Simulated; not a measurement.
C₂₀H₁₆MnN₄³⁺, that is [Mn(bpy)2]2+ with one electron fewer. Charge 3, multiplicity 7. Geometry r2SCAN-D4/def2-SVP, that of the charge +2 sextet; atoms count from 1.

Cartesian coordinates in Å:
```
Mn -0.002 0.001 -0.001
N 1.218 -0.368 -1.675
C 2.409 0.206 -1.926
C 3.157 -0.090 -3.062
C 2.643 -1.019 -3.970
C 1.408 -1.616 -3.713
C 0.706 -1.275 -2.551
C -0.611 -1.857 -2.194
C -1.273 -2.804 -2.984
C -2.511 -3.299 -2.571
C -3.068 -2.841 -1.375
C -2.359 -1.898 -0.636
N -1.165 -1.418 -1.032
H 2.773 0.928 -1.188
H 4.120 0.399 -3.227
H 3.199 -1.279 -4.875
H 1.002 -2.342 -4.418
H -0.833 -3.159 -3.917
H -3.035 -4.040 -3.181
H -4.034 -3.203 -1.017
H -2.758 -1.510 0.308
N -0.638 1.885 0.687
C -1.248 2.830 -0.052
C -1.640 4.057 0.479
C -1.386 4.305 1.829
C -0.753 3.327 2.599
C -0.385 2.115 2.004
C 0.290 1.018 2.741
C 0.621 1.094 4.098
C 1.256 0.013 4.712
C 1.550 -1.127 3.959
C 1.194 -1.139 2.613
N 0.582 -0.098 2.019
H -1.427 2.593 -1.106
H -2.132 4.796 -0.157
H -1.677 5.256 2.285
H -0.553 3.516 3.654
H 0.390 1.986 4.681
H 1.519 0.062 5.772
H 2.045 -1.994 4.402
H 1.405 -2.011 1.986
```

Single mean-field runs in def2-TZVP are fitted with def2-universal-jkfit. At PBE0-D4/def2-TZVP a quintet of charge 3 lies 0.62 eV below the septet, each at its own geometry.

(1) Estimate the Mulliken populations of the heavy atoms from the PBE0/def2-TZVP orbitals of the program.

(2) Where does the spin sit?

(3) And the Mayer bond orders between heavy atoms (over 0.3)?

## Answers

(1) 
| atom | charge (e) | spin (α − β) | d electrons |
| --- | --- | --- | --- |
| Mn1 | 0.54 | 4.95 | 5.30 |
| N2 | -0.22 | -0.04 | – |
| C3 | -0.01 | 0.09 | – |
| C4 | -0.06 | 0.10 | – |
| C5 | -0.07 | -0.04 | – |
| C6 | -0.13 | 0.09 | – |
| C7 | 0.26 | 0.06 | – |
| C8 | 0.26 | 0.06 | – |
| C9 | -0.13 | 0.09 | – |
| C10 | -0.07 | -0.04 | – |
| C11 | -0.06 | 0.10 | – |
| C12 | -0.01 | 0.09 | – |
| N13 | -0.22 | -0.04 | – |
| N22 | -0.22 | -0.04 | – |
| C23 | -0.01 | 0.09 | – |
| C24 | -0.06 | 0.10 | – |
| C25 | -0.07 | -0.04 | – |
| C26 | -0.13 | 0.09 | – |
| C27 | 0.26 | 0.06 | – |
| C28 | 0.26 | 0.06 | – |
| C29 | -0.13 | 0.09 | – |
| C30 | -0.07 | -0.04 | – |
| C31 | -0.06 | 0.10 | – |
| C32 | -0.01 | 0.09 | – |
| N33 | -0.22 | -0.04 | – |
Mulliken values depend strongly on the basis.

(2) Summed by element: Mn 4.95, N -0.15, C 1.23, H -0.03, of 6 unpaired in all. Largest on single atoms: Mn1 4.95, C24 0.10, C31 0.10.

(3) Mn1–N2 0.54 (2.10 Å); Mn1–N13 0.54 (2.10 Å); Mn1–N22 0.54 (2.10 Å); Mn1–N33 0.53 (2.10 Å); N2–C3 1.45 (1.35 Å); N2–C7 1.10 (1.36 Å); C3–C4 1.39 (1.39 Å); C4–C5 1.44 (1.40 Å); C5–C6 1.44 (1.40 Å); C6–C7 1.36 (1.40 Å); C7–C8 1.09 (1.48 Å); C8–C9 1.36 (1.40 Å); C8–N13 1.10 (1.36 Å); C9–C10 1.44 (1.40 Å); C10–C11 1.44 (1.40 Å); C11–C12 1.39 (1.39 Å); C12–N13 1.45 (1.35 Å); N22–C23 1.45 (1.35 Å); N22–C27 1.10 (1.36 Å); C23–C24 1.39 (1.39 Å); C24–C25 1.44 (1.40 Å); C25–C26 1.44 (1.40 Å); C26–C27 1.36 (1.40 Å); C27–C28 1.09 (1.48 Å); C28–C29 1.36 (1.40 Å); C28–N33 1.10 (1.36 Å); C29–C30 1.44 (1.40 Å); C30–C31 1.44 (1.40 Å); C31–C32 1.39 (1.39 Å); C32–N33 1.44 (1.35 Å).
